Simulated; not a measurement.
`C=C(F)C(F)(F)F` + H₂O → `OC(F)(F)F` + `C=CF` at 700 K and 1 bar (formal hydrolysis of a C–C bond).

Gas-phase electronic energies from the program, PBE0-D4/def2-TZVP geometries. CCSD(T)/CBS adds triple-zeta CCSD(T) − MP2 to the extrapolated MP2 energy (def2 sets, frozen cores). This one scheme is used for every species. Each species was taken in one conformer, which may not be the lowest.

| species | CCSD(T)/CBS energy (Eh) | H − E (kJ/mol) | S (J/(mol·K)) |
| --- | --- | --- | --- |
| `C=C(F)C(F)(F)F` | -514.49778 | 203.1 | 444.6 |
| H₂O | -76.37941 | 80.5 | 218.4 |
| `OC(F)(F)F` | -413.21409 | 127.1 | 364.8 |
| `C=CF` | -177.66469 | 155.1 | 309.1 |

H − E and S are ideal-gas, rigid-rotor, harmonic terms from PBE0-D4/def2-TZVP, for one conformer and one mirror image of each species. 1 Eh = 2625.50 kJ/mol, R = 8.31446 J/(mol·K).

Question: By hand: ΔE, ΔH, ΔS and ΔG.

Answer: ΔE = (-413.21409) + (-177.66469) − (-514.49778) − (-76.37941) = -0.00159 Eh = -4.2 kJ/mol. Δ(H − E) = 127.1 + 155.1 − 203.1 − 80.5 = -1.4, so ΔH = -5.6 kJ/mol. ΔS = 364.8 + 309.1 − 444.6 − 218.4 = 10.9 J/(mol·K). ΔG = -5.6 − 700 × (10.9)/1000 = -13.2 kJ/mol.

Question: By hand: the equilibrium constant, and the temperature at which ΔG would vanish if ΔH and ΔS stayed fixed.

Answer: log₁₀ K = −ΔG/(RT ln 10) = 1.0. ΔH and −TΔS have one sign here, so there is no such temperature.

TΔS isn't small against ΔH here. A doubt of 5 kJ/mol in ΔE shifts log₁₀ K by 0.4 here. Other conformers and mirror images would add mixing entropy, several J/(mol·K) or more a flexible species. These are equilibria of isolated gas molecules and say nothing of rates. Largest T1 diagnostic: 0.012 (customary marks: 0.02 for closed shells, 0.045 for open ones).

ΔS is within the doubt of such terms, so its sign, and with it that verdict, could turn.

Wall-clock times of runs on species here (3 to 9 atoms): PBE0-D4/def2-TZVP relaxation (4 runs), 0.8 to 22 s each; PBE0-D4/def2-TZVP vibrational analysis (4 runs), 0.8 s to 1.9 min each. They ran on 2 to 4 threads (processor not recorded). The program was a development build.
